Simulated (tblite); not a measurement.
Level: GFN2-xTB in tblite, geometry and Hessian alike; calculated harmonic values, unscaled, isolated species. This tight-binding method is rough: wavenumbers can miss measured ones by several per cent, in bad cases by 10 to 20. Modes of hydrogen on silicon can be 10 to 20 % off. One conformer each. Thermal functions are those of the rigid rotor and harmonic oscillator, without mixing of conformers.

Question: Order these by their heat capacity Cp at 200 K, highest first (J/(mol K)).
A. `C[C@@H]1[C@@H](C(F)(F)F)P1C`
B. `CNN(C1CC1)C1CC1`
C. `CCN[SiH2][C@H](C#C)C`
D. `CCC1=CCCP1C(F)(F)F`
E. `C=CN(C1CC1)N(C)C`

Answer: D (142.2), C (137.7), E (127.0), A (123.7), B (116.0).

```csv
SMILES,atoms,mass (u),symmetry number,modes under 300 cm⁻¹,ZPE (kJ/mol),S translation (J/(mol K)),S rotation,S vibration,S,Cp
CCC1=CCCP1C(F)(F)F,21,182.05,1,10,411.1,165.5,122.5,110.2,398.2,142.2
C#C[C@H](C)[SiH2]NCC,21,127.08,1,10,450.8,161.0,118.5,105.2,384.7,137.7
C=CN(C1CC1)N(C)C,23,126.12,1,8,522.1,160.9,116.6,86.9,364.4,127.0
C[C@@H]1[C@@H](C(F)(F)F)P1C,17,156.03,1,8,320.2,163.5,118.6,79.8,361.9,123.7
CNN(C1CC1)C1CC1,23,126.12,1,7,527.4,160.9,116.8,77.2,354.8,116.0
```

Entropies and Cp are for 200 K and 1 bar.

One of the runs behind this, the GFN2-xTB harmonic vibrations run (21 atoms in its input), needed 1.4 s on one thread of Arm Neoverse N1, with a peak memory of 0.18 GiB. The host was shared with other jobs.
